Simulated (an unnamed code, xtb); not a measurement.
Molecule: sum formula WO2H2 (charge 0, triplet). The spin state was set by rule; other spins were not relaxed. SMILES: [OH][W][OH]

Atoms: W1, O2, H3, O4, H5. Bonds: W1-O2, W1-O4, O2-H3, O4-H5.

Optimised bond lengths (Å) and angles (degrees) at several levels: GFN-FF with xtb; SVWN5/def2-TZVP with the unnamed code; PBE/def2-TZVP with the unnamed code; r2SCAN/def2-TZVP with the unnamed code; B3LYP-D3(BJ)/def2-TZVP with the unnamed code; PBE0/def2-TZVP with the unnamed code; wB97X-V/def2-TZVP with the unnamed code.

| coordinate | GFN-FF | SVWN5/def2-TZVP | PBE/def2-TZVP | r2SCAN/def2-TZVP | B3LYP-D3(BJ)/def2-TZVP | PBE0/def2-TZVP | wB97X-V/def2-TZVP |
|---|---|---|---|---|---|---|---|
| W1-O2 | 1.896 | 1.813 | [?] | 1.827 | 1.834 | 1.822 | 1.829 |
| O2-H3 | 0.974 | 0.966 | [?] | 0.956 | 0.955 | 0.953 | 0.954 |
| O2-W1-O4 | 179.9 | 179.9 | 179.9 | 179.9 | 179.9 | 179.9 | 179.9 |
| W1-O2-H3 | 179.9 | 179.8 | 179.8 | 179.8 | 179.8 | 179.8 | 179.8 |

All optimisations started from a nearly linear geometry (the B3LYP-D3(BJ) one; B3LYP-D3(BJ) itself from the GFN2-xTB one) and stayed there. The values are those of the linear form; no bent start is included.

Task: Fill in the missing entries.

Result: 
- W1-O2, PBE/def2-TZVP: 1.832
- O2-H3, PBE/def2-TZVP: 0.964
